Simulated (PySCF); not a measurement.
## Finite-field polarisability of Cl²⁺ (chlorine, charge +2)

[Ne] 3s2 3p3, high-spin 4S determinant. Computed with PySCF 2.14 in dyall-acv3z (19s12p6d4f, 113 functions), with the spin-free X2C one-electron Hamiltonian (Gaussian nucleus). Frozen: [Ne]. Energy changes in a uniform field (μhartree):

```csv
axis,F (au),HF,MP2,CCSD,CCSD(T)
x,0.0058,-99.938,-96.329,-96.045,-95.911
x,0.0116,-399.782,-385.352,-384.218,-383.686
```

Q: Derive α along x at CCSD(T) from the two fields.

A: With ΔE = −αF²/2 − γF⁴/24, α = −(16 ΔE(F) − ΔE(2F))/(6F²) = 5.702 bohr³.

Q: And the mean polarisability at each level?

A: HF 5.941, MP2 5.727, CCSD 5.710, CCSD(T) 5.702 bohr³.
